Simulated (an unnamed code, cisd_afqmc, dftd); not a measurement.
Barrier from AlNH4 (SMILES [NH2][AlH2]) to the saddle point below; geometries are wB97X-D3(BJ)/def2-SVP stationary points, and the saddle point found need not be the lowest.
```xyz
6

N     -1.0117     0.1334    -0.6289
Al     0.5292    -0.0661     0.3228
H      0.3930     1.5652     0.1218
H     -1.9663    -0.2213    -0.4193
H      0.9167    -0.6155    -1.1832
H      0.8590    -0.8029     1.6864
```
Charge 0, spin multiplicity 1.

Property: barrier height (electronic, no zero-point energy), in kJ/mol. Open shells are spin-unrestricted; no spin-orbit coupling. Correlated methods leave the cores frozen. Rows without X2C or -DK are non-relativistic. AFQMC is phaseless with a CISD trial state; ± is one standard error, without the phaseless bias. Outlying blocks are dropped, and bars are widened where a walk drifts. Over all cases where full CI ran beside it in this data, AFQMC minus full CI had a median of +0.1 mEh and passed +0.4 mEh in a tenth of the cases. CBS(X,Y): correlation extrapolated as X^-3, Hartree-Fock from the larger set (Q,5: extrapolated as (X+1)exp(-9√X)). A bracket is a step between two methods taken in the basis named. Functionals run without relativity, which enters their misses. '+ core + X2C': CCSD(T) terms for core correlation (cc-pwCVTZ, 1s frozen past Ne) and scalar relativity (cc-pVTZ-DK). The T1 diagnostic of H4AlN (saddle point or complex, singlet) reaches 0.061 in the sets run. The restricted determinant of H4AlN (saddle point or complex, singlet) is unstable towards broken spin symmetry in at least one set run.

```csv
level,program,barrier height (kJ/mol)
r2SCAN-D3(BJ)/def2-TZVPD,unnamed code + dftd3,496.5
B3LYP/def2-TZVPD,unnamed code,500.1
PBE0-D4/def2-TZVPD,unnamed code + dftd4,515.1
CAM-B3LYP-D4/def2-TZVPD,unnamed code + dftd4,527.5
"MP2/CBS(cc-pV(T+d)Z,cc-pV(Q+d)Z)",unnamed code,602.3
"MP2/CBS(cc-pV(Q+d)Z,cc-pV(5+d)Z)",unnamed code,602.6
CCSD/cc-pV(5+d)Z,unnamed code,537.3
AFQMC/CISD/cc-pV(D+d)Z,cisd_afqmc,497.1 ± 1.1
"CCSD(T)/CBS(cc-pV(T+d)Z,cc-pV(Q+d)Z) + [AFQMC/CISD - CCSD(T)]/cc-pV(D+d)Z + core + X2C",unnamed code + cisd_afqmc,514.6 ± 1.1
"CCSD(T)/CBS(cc-pV(Q+d)Z,cc-pV(5+d)Z) + [AFQMC/CISD - CCSD(T)]/cc-pV(T+d)Z + core + X2C",unnamed code + cisd_afqmc,514.6 ± 1.3
```

The unnamed code is a quantum-chemistry and plane-wave program.
